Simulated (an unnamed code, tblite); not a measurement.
Cost and result up the ladder for Sn12O20F12H6²⁺ (started as a model of: [(RSn)12O14(OH)6]2+, R = F) (50 atoms). The state is a singlet with charge 2. Geometry: r2SCAN-D4/def2-SVP.

Cartesian coordinates in Å:
```
Sn 1.2280 2.3340 2.1554
Sn -0.0919 -0.4561 3.3740
Sn -2.0499 1.8435 1.9993
Sn 0.3800 -2.9368 1.2432
Sn -2.8941 0.9085 -1.0552
Sn 2.5877 1.7287 -0.7942
Sn -0.3799 2.9368 -1.2432
Sn 2.8941 -0.9084 1.0552
Sn -2.5877 -1.7287 0.7942
Sn -1.2280 -2.3340 -2.1555
Sn 0.0919 0.4561 -3.3740
Sn 2.0499 -1.8435 -1.9993
O -0.2095 0.8539 1.7281
O 1.1321 2.9247 0.1367
O 2.6691 1.1199 1.2157
O 1.4304 -1.4984 2.3589
O -1.1428 -1.8830 2.2363
O -1.9438 2.4644 -0.0098
O -2.9798 0.2746 0.9466
O 1.9439 -2.4644 0.0098
O -1.1321 -2.9247 -0.1367
O -1.4303 1.4984 -2.3590
O -2.6691 -1.1198 -1.2157
O 1.1429 1.8830 -2.2362
O 2.9798 -0.2746 -0.9466
O 0.2095 -0.8539 -1.7281
O 1.2460 1.0917 3.8492
O -0.6103 3.2718 2.5456
O -1.8617 0.6268 3.7012
O -1.2460 -1.0917 -3.8493
O 0.6103 -3.2718 -2.5456
O 1.8617 -0.6267 -3.7011
F 2.3467 3.7091 2.8632
F -0.0408 -1.3386 5.0657
F -3.5824 2.8216 2.5807
F 0.6071 -4.6806 1.9524
F -4.5985 1.4321 -1.7001
F 4.1171 2.7360 -1.2856
F -0.6070 4.6806 -1.9525
F 4.5986 -1.4319 1.7001
F -4.1170 -2.7360 1.2857
F -2.3468 -3.7091 -2.8631
F 0.0409 1.3386 -5.0657
F 3.5824 -2.8216 -2.5808
H 1.7353 1.2238 4.6818
H -0.7607 4.1549 2.9297
H -2.4435 0.5986 4.4826
H -1.7354 -1.2237 -4.6817
H 0.7607 -4.1550 -2.9294
H 2.4433 -0.5989 -4.4828
```

The unnamed code on 11 threads of AMD EPYC 7R13 on a shared host and a whole NVIDIA H100 80GB HBM3; xTB runs through tblite. Times are rough, summed over both states, and most runs start from the orbitals of an earlier one. PBE0-D4/def2-SVP serves as the yardstick here, not as an exact answer. The other state is a triplet.

In the def2 sets Sn takes a core potential; there is no spin–orbit coupling. The xTB rows come from tblite. Single mean-field runs in def2-SVP are fitted with def2-universal-jkfit. HOMO above LUMO, or a gap near zero within one spin, warns that the state may not be the lowest or that an electron is smeared out.

xTB has no spin-polarisation term.

| level | functions | wall time | vertical triplet (eV) | difference from PBE0-D4/def2-SVP (eV) | remarks |
| --- | --- | --- | --- | --- | --- |
| GFN1-xTB | 248 | – | 1.69 | -2.83 | – |
| GFN2-xTB | 242 | – | 1.78 | -2.74 | – |
| PBE-D4/def2-SVP | 790 | 17 s | 3.00 | -1.52 | gap within one spin near zero (triplet) |
| PBE0-D4/def2-SVP (with forces) | 790 | 50 s | 4.52 | 0.00 | – |
